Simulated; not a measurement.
Reactions of `[NH2][Zn][N]([SiH3])[SiH3]`.

Isolated molecules relaxed with PBE0-D4/def2-TZVP; ΔE leaves out vibrations. CCSD(T)/CBS adds triple-zeta CCSD(T) − MP2 to the extrapolated MP2 energy (def2 sets, frozen cores). This one scheme is used for every species, atoms too. For atomizations the MP2-based limit and the directly extrapolated one differ by several kJ/mol either way, and by 10 to 25 for some Ge, Se and Sn compounds, so smaller differences from it don't rank the levels. Functionals use def2-TZVPP. Open shells (•) are unrestricted, without spin–orbit coupling. Spin–orbit coupling would lower the free atoms: a little for Si. Scalar relativity is left out up to krypton. One conformer a species, not always the lowest.

| reaction | CCSD(T)/def2-SVP (eV) | LDA (SPW92) (eV) | B2PLYP (eV) | CCSD(T)/CBS(def2) (eV) |
| --- | --- | --- | --- | --- |
| `[NH2][Zn][N]([SiH3])[SiH3]` + H–F → `[F][Zn][N]([SiH3])[SiH3]` + NH₃ | -0.69 | -0.40 | -0.57 | -0.54 |
| `[NH2][Zn][N]([SiH3])[SiH3]` + `[SiH3]N[SiH3]` → `[SiH3][N]([SiH3])[Zn][N]([SiH3])[SiH3]` + NH₃ | -0.47 | -0.17 | -0.22 | -0.31 |
| `[NH2][Zn][N]([SiH3])[SiH3]` + HCl → `[SiH3][N]([SiH3])[Zn][Cl]` + NH₃ | -1.22 | -1.03 | -1.19 | -1.23 |
| `[NH2][Zn][N]([SiH3])[SiH3]` + `CNC` → `C[N](C)[Zn][NH2]` + `[SiH3]N[SiH3]` | 0.50 | 0.27 | 0.36 | 0.41 |
| `[NH2][Zn][N]([SiH3])[SiH3]` + NH₃ → `[NH2][Zn][NH2]` + `[SiH3]N[SiH3]` | 0.52 | 0.21 | 0.25 | 0.31 |
| `[NH2][Zn][N]([SiH3])[SiH3]` + H₂O → `[OH][Zn][N]([SiH3])[SiH3]` + NH₃ | -0.27 | -0.16 | -0.25 | -0.21 |
| `[NH2][Zn][N]([SiH3])[SiH3]` → 8 H• + 2 N• + 2 Si• + Zn (atom) | 37.05 | 45.41 | 39.84 | 40.51 |
| `[NH2][Zn][N]([SiH3])[SiH3]` + `OCF` → `[NH2][Zn][O]CF` + `[SiH3]N[SiH3]` | -0.12 | -0.06 | -0.14 | -0.10 |
| `[NH2][Zn][N]([SiH3])[SiH3]` + H₂O → `[NH2][Zn][OH]` + `[SiH3]N[SiH3]` | 0.22 | 0.01 | -0.03 | 0.07 |
| `[NH2][Zn][N]([SiH3])[SiH3]` + H₂ → `[SiH3][N]([SiH3])[ZnH]` + NH₃ | -0.25 | -0.13 | -0.13 | -0.08 |

Largest T1 diagnostic: 0.017, for Zn (atom).

Wall times of runs on species here (2 to 13 atoms): CCSD(T)/def2-SVP single point (8 runs), 0.1 to 3.7 s each on 2 threads; PBE0-D4/def2-TZVP vibrational analysis (17 runs), 0.15 s to 5.4 min each on 2 to 4 threads, plus one NVIDIA H100 GPU for one of the runs. They ran on various AMD EPYC, Arm Neoverse and Intel Xeon processors (where recorded). Some hosts and some GPUs were shared, so the times are rough. The program was a development build.
